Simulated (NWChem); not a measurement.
```tsv
	SMILES	formula	geometry optimised at
A	O=C=N[SiH2]C=O	C2H3NO2Si	PBE0/def2-SVP
B	O=C1N=C[SiH2]O1	C2H3NO2Si	PBE0/def2-SVP
C	O=CO[SiH](F)F	CH2F2O2Si	PBE0/def2-SVP
D	N1=CO[Si@H]1C=O	C2H3NO2Si	PBE0/def2-SVP
```

**Question.** Rank by solvation free energy in water, lowest first, as NWChem gives it at PBE0/def2-SVP with SMD on gas-phase geometries. Flexible species stand in one conformer each, which need not be the lowest.

**Answer.** B (-7.1 kcal/mol), D (-5.7 kcal/mol), C (-1.7 kcal/mol), A (1.8 kcal/mol)
